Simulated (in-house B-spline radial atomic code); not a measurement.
Orbital energies and mean radii along the 60-electron series, configuration [Kr] 4d10 4f14. The effective charge is n√(-2ε), a non-relativistic measure. Computed with an all-electron radial atomic-structure program (B-spline basis): non-relativistic Hartree-Fock, average of the configuration, point nuclei.

For ions that NIST doesn't list, the configuration is carried over from the isoelectronic series.

This level leaves out relativity, spin-orbit splitting included, which matters for heavy ions.

```tsv
ion	Z	energy of 3s (Eh)	mean radius of 3s (bohr)	energy of 4f (Eh)	mean radius of 4f (bohr)	effective charge of 3s
Cf38+	98	-240.98	0.15896	-65.512	0.29876	65.861
Es39+	99	-248.23	0.15715	-68.57	0.29354	66.844
Fm40+	100	-255.59	0.15538	-71.691	0.28851	67.828
Md41+	101	-263.07	0.15364	-74.876	0.28366	68.813
No42+	102	-270.65	0.15195	-78.124	0.27898	69.798
Lr43+	103	-278.36	0.15029	-81.437	0.27447	70.784
Rf44+	104	-286.17	0.14867	-84.813	0.2701	71.771
Db45+	105	-294.1	0.14708	-88.253	0.26589	72.758
Sg46+	106	-302.14	0.14552	-91.756	0.2618	73.746
Bh47+	107	-310.29	0.14399	-95.323	0.25785	74.734
Hs48+	108	-318.55	0.1425	-98.954	0.25402	75.723
Mt49+	109	-326.93	0.14104	-102.65	0.25031	76.712
Ds50+	110	-335.42	0.1396	-106.41	0.24671	77.702
Rg51+	111	-344.02	0.1382	-110.23	0.24322	78.692
Cn52+	112	-352.74	0.13682	-114.11	0.23983	79.682
Fl54+	114	-370.51	0.13414	-122.07	0.23334	81.665
Mc55+	115	-379.56	0.13284	-126.14	0.23023	82.656
Lv56+	116	-388.72	0.13156	-130.28	0.2272	83.648
Ts57+	117	-398	0.13031	-134.48	0.22426	84.64
Og58+	118	-407.39	0.12908	-138.74	0.22139	85.633
```

(1) How does the screening of 3s change?

Answers

(1) Z less the effective charge goes from 32.14 at Z = 98 to 32.37 at Z = 118.

Time and hardware: 20 timed runs behind this took 0.05 to 0.09 s of wall time each (median 0.08 s), on one thread (processor not recorded).
